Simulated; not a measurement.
Reactions of C$_{3}$H$_{6}$F$_{3}$N, SMILES `CNCC(F)(F)F`.

Calculated with an electronic-structure code (gas phase, PBE0-D4/def2-TZVP geometries, no zero-point term in ΔE). CCSD(T)/CBS is the MP2 limit (def2-TZVPP, def2-QZVPP) plus CCSD(T) − MP2 in def2-TZVPP, frozen cores. This one scheme is used for every species. DFT in def2-TZVPP. For Ge outer-core shells are correlated without core-valence functions, which leaves a few kJ/mol of doubt a bond. Scalar relativity is left out up to krypton. One conformer a species, not always the lowest. Close contacts that the SMILES don't draw, and that count in the energies: F···Al 2.03 Å in `[F][Al]([F])[O]CC(F)(F)F`.

| reaction | ωB97X-V (kJ/mol) | r2SCAN-D4 (kJ/mol) |
| --- | --- | --- |
| `CNCC(F)(F)F` + `OB(Cl)Cl` → `FC(F)(F)COB(Cl)Cl` + CH₃NH₂ | 35 | 36 |
| `CNCC(F)(F)F` + `[OH][GeH3]` → `FC(F)(F)[O][GeH3]` + `CNC` | -7 | -8 |
| `CNCC(F)(F)F` + `O=CO` → `O=C(O)C(F)(F)F` + `CNC` | 38 | 34 |
| `CNCC(F)(F)F` + NH₃ → `CNCN` + `FC(F)F` | 45 | 47 |
| `CNCC(F)(F)F` + CH₃NH₂ → `CNCCN` + `FC(F)F` | 13 | 13 |
| `CNCC(F)(F)F` + `[OH][Al]([F])[F]` → `[F][Al]([F])[O]CC(F)(F)F` + CH₃NH₂ | 15 | 12 |

(1) Give the CCSD(T)/CBS values in the same order. (Estimate.)

Largest T1 diagnostic: 0.016, for `O=CO`.

Results:

(1) The calculation gave: 36, 1, 41, 47, 10, 19 kJ/mol.

Wall times of runs on species here: PBE0-D4/def2-TZVP vibrational analysis (14 runs), 7.5 s to 3.1 min each. They ran on 2 to 4 threads of various AMD EPYC, Arm Neoverse and Intel Xeon processors (where recorded), plus one NVIDIA H100 GPU for 2 of the runs. Some shared hosts and GPUs; development build.
